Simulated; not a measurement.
The numbers below are computed, except where a source is named.
Species: the dubnium ion Db2+. Configuration: [Rn] 5f14 6d2 7s1. Code: a radial shooting solver on a logarithmic mesh with Libxc functionals. Model: scalar-relativistic Kohn-Sham, PBE, spin-polarised, spherical densities, finite nucleus; open shells are filled with parallel spins first (spin-orbit coupling, left out, can overturn this in heavy ions); Fermi nuclear charge, rms radius 5.96 fm (estimated from 0.836 A^(1/3) + 0.57 fm); hard spherical wall at 6 bohr.

Unscreened Slater integrals over Kohn-Sham orbitals (cm^-1). They are taken over the spin-up orbitals.

integral,value
"F0(6d,6d)",92641
"F2(6d,6d)",49379
"F4(6d,6d)",32843
"F0(6d,7s)",80373
"G2(6d,7s)",31710
"F0(6d,5f)",115900
"F2(6d,5f)",33563
"F4(6d,5f)",16693
"G1(6d,5f)",14476
"G3(6d,5f)",11706
"G5(6d,5f)",9062.8
"F0(6d,6p)",108200
"F2(6d,6p)",51071
"G1(6d,6p)",55630
"G3(6d,6p)",34798
"F0(7s,7s)",73587
"F0(7s,5f)",92603
"G3(7s,5f)",4834.1
"F0(7s,6p)",88145
"G1(7s,6p)",10866
"F0(5f,5f)",221460
"F2(5f,5f)",110850
"F4(5f,5f)",72936
"F6(5f,5f)",53797
"F0(5f,6p)",162770
"F2(5f,6p)",67560
"G2(5f,6p)",38447
"G4(5f,6p)",29217
"F0(6p,6p)",140130
"F2(6p,6p)",76664

Derived for the open shells (J is the average intra-shell exchange parameter used in DFT+U). 6d: Racah B = F2/49 - 5 F4/441 = 635.4 cm^-1, C = 35 F4/441 = 2607 cm^-1, C/B = 4.10, F4/F2 = 0.665, J = (F2 + F4)/14 = 5873 cm^-1.

The run behind this needed 0.38 s (wall time) on one thread (processor not recorded).
